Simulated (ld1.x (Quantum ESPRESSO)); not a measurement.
**platinum: PAW pseudisation with PBE, scalar-relativistic reference atom.**

```
Element                 : Pt
Generator               : ld1.x (Quantum ESPRESSO) 7.5
Type                    : PAW
Functional              : PBE
Relativity              : scalar-relativistic
Frozen core             : [Kr] 4d10 4f14 5s2
Valence charge          : 16
Reference configuration : 5p6 5d9 6s0 6p1
Partial waves           : 6s (bound, empty): rcut 2.35, rcutus 2.75 bohr; 6s channel at 0.05 Ry: rcut 2.35, rcutus 2.75 bohr; 5p (bound): rcut 1.45, rcutus 1.65 bohr; 6p (bound): rcut 1.45, rcutus 1.65 bohr; 5d (bound): rcut 1.50, rcutus 2.05 bohr; 5d channel at -0.15 Ry: rcut 1.50, rcutus 2.05 bohr
Local potential         : all-electron potential smoothed inside 2.05 bohr (lloc = -1)
Core correction         : Bessel-smoothed model core inside 1.70 bohr
Augmentation charge     : PSQ, radius 1.65 bohr
```

Q: Does the generator finish with these settings?

A: No. ld1.x (Quantum ESPRESSO) 7.5 stopped with "compute_q_3bess: problem with the q_i coefficients": no Bessel wave vectors were found for the pseudised augmentation function at its matching radius. Before that it printed "qmax not found".

Time and hardware: the calculation behind this lasted 0.91 s of wall time on one thread (processor not recorded).
